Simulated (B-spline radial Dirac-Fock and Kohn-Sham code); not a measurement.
Model: one-electron (LDA, Dirac) transition rates at Dirac-Fock energies. Program: a B-spline atomic structure program. Free neutral atoms.

**Question.** Order these holes by fluorescence yield, smallest first.
A. Cu L2 (2p1/2)
B. Kr L2 (2p1/2)
C. Pa L3 (2p3/2)
D. Am M5 (3d5/2)
E. Gd M4 (3d3/2)

**Answer.** E (0.00711), A (0.00972), B (0.0206), D (0.0512), C (0.429).

Values without a named source are computed, but for edge energies of neutral atoms, which are taken from tables.
